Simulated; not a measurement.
Values are calculated unless marked as measured or tabulated.
Task: Species: No III. Configuration: [Rn] 5f14. Code: a radial shooting solver on a logarithmic mesh with Libxc functionals. Model: scalar-relativistic Kohn-Sham, PBE, spin-polarised, spherical densities, finite nucleus; Fermi nuclear charge, rms radius 5.9 fm (estimated from 0.836 A^(1/3) + 0.57 fm). Some entries of the table are withheld. Estimate them.

orbital,occ.,eigenvalue (Ry),r(max) (bohr),<r> (bohr)
1s,2,(1),0.006633,0.01161
2s,2,-2148.192,0.04084,0.04870
2p,6,-1710.402,0.03612,0.04691
3s,2,-560.2176,0.1166,0.1261
3p,6,(2),0.1221,0.1329
3d,10,-354.4529,(3),(4)
4s,2,-151.4918,0.2585,0.2703
4p,6,-112.8709,0.2815,0.2959
4d,10,-79.71109,0.2839,0.3056
4f,14,-46.61041,0.2421,0.2945
5s,2,-35.79216,0.5236,0.5456
5p,6,-23.33695,0.5884,0.6212
5d,10,-11.88327,0.6544,0.7161
6s,2,-5.79684,1.097,(5)
6p,6,-2.99610,1.351,1.551
5f,14,-1.53953,0.7847,(6)

Result: 
(1) 1s eigenvalue (Ry): -11021.35
(2) 3p eigenvalue (Ry): -441.4487
(3) 3d r(max) (bohr): 0.1004
(4) 3d <r> (bohr): 0.1216
(5) 6s <r> (bohr): 1.206
(6) 5f <r> (bohr): 1.047

Cost: the calculation behind this needed 0.23 s on one thread (processor not recorded).
